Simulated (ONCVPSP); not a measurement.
## Building the ONCV potential for curium (PBE, scalar-relativistic).

- Element: Cm
- Generator: ONCVPSP 4.0.1
- Type: optimised norm-conserving Vanderbilt (ONCV)
- Functional: PBE
- Relativity: scalar-relativistic
- Frozen core: [Xe] 4f14 5d10
- Valence charge: 18
- Reference configuration: 5f6 6s2 6p6 6d2 7s2
- Partial waves: 6s+7s: rc 2.50 bohr, ncon 4, nbas 9, qcut 4.6 1/bohr, 2 projectors; 6p: rc 2.40 bohr, ncon 4, nbas 7, qcut 6.7 1/bohr, 2 projectors, debl 4 Ha; 6d: rc 3.85 bohr, ncon 4, nbas 9, qcut 3.2 1/bohr, 1 projector; 5f: rc 1.30 bohr, ncon 4, nbas 9, qcut 12.4 1/bohr, 1 projector
- Local potential: polynomial inside 1.25 bohr (lpopt 5, dvloc0 0 Ha)
- Core correction: none

All-electron outer shells of the reference configuration (PBE, scalar-relativistic, ld1.x):

| shell | level (eV) | outermost node (bohr) | outermost maximum (bohr) |
| --- | --- | --- | --- |
| 5d | -125.97 | 0.40 | 0.73 |
| 6s | -59.31 | 0.71 | 1.22 |
| 6p | -28.36 | 0.81 | 1.47 |
| 5f | -10.59 | 0.40 | 0.90 |
| 7s | -4.94 | 1.58 | 3.15 |
| 6d | -2.87 | 0.97 | 2.14 |

Q: Does the generator finish with these settings?

A: Yes, a potential is produced and its reference levels are reproduced.

Q: Estimate the cutoffs (Ha) at which the residual kinetic energy of the hardest occupied pseudo-wave falls to 1 and 0.1 mHa per electron.

A: 61 Ha and 69 Ha.

Q: Does the potential have ghost states?

A: Ghosts flagged at negative energy: s at -98.1 eV; GHOST(+) flagged for d at 36.3 eV, p at 64.1 eV. A true bound ghost makes a file unfit for plane-wave use.

Q: Which valence shell sets the plane-wave cutoff?

A: 5f: 61 Ha for 1 mHa per electron, against 12 Ha for 6p.

Q: Tests: 5f7 6s2 6p6 6d1 7s2; 5f7 6s2 6p6 6d1 7s1; 5f7 6s2 6p6 6d1 7s0; 5f8 6s2 6p6 6d1 7s0. Which has the largest error in its energy relative to the reference configuration, and how large is it?

A: 5f8 6s2 6p6 6d1 7s0, with -329 meV (all-electron minus pseudo) on -0.72 eV.

Timing: the ONCVPSP run behind this took 5.5 s (wall time) on one thread (processor not recorded).
